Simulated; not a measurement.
Fractional charge and spin in the 6p shell of fermium: the spin-up occupation runs from 2 to 3 and the spin-down occupation from 2 to 3; the fullest corner is Fm2+, [Hg] 5f(up 6, down 6) 6p(up 3, down 3). Method: scalar-relativistic Kohn-Sham, r2SCAN, spin-polarised, spherical densities, finite nucleus; meta-GGA in the generalised Kohn-Sham scheme; Fermi nuclear charge, rms radius of each element as measured or else 0.836 A^(1/3) + 0.57 fm; computed with a radial shooting solver on a logarithmic mesh with Libxc functionals. Energy (eV) above the fullest corner. The planes named below are the two flat planes that join the four corners, with an edge along up + down = one added electron.

\begin{tabular}{lrrrrr}
down \ up & 2 & 2.25 & 2.5 & 2.75 & 3 \\ \hline
2 & 105.958 & 89.850 & 74.532 & 59.999 & 46.247 \\
2.25 & 89.850 & 74.613 & 60.157 & 46.476 & 33.566 \\
2.5 & 74.532 & 60.157 & 46.553 & 33.714 & 21.636 \\
2.75 & 59.999 & 46.476 & 33.714 & 21.708 & 10.449 \\
3 & 46.247 & 33.566 & 21.636 & 10.449 & 0.000 \\
\end{tabular}

Corners above the fullest one (they belong to Fm3+ and the next ion): (up 3, down 2) 46.247 eV, (up 2, down 3) 46.247 eV, (up 2, down 2) 105.96 eV. With half an added electron in each spin the energy lies 0.306 eV from the planes, and with half an added electron in spin up alone -1.571 eV. The planes are only a guide here: the flat-plane condition holds for ground states with one frontier orbital, while this shell lies below other occupied shells, so the corners above the fullest one are inner-hole states and not the ground states of those ions.

Run times: 15 timed runs behind this took 0.43 to 0.55 s of wall time each (median 0.46 s), on one thread (processor not recorded).
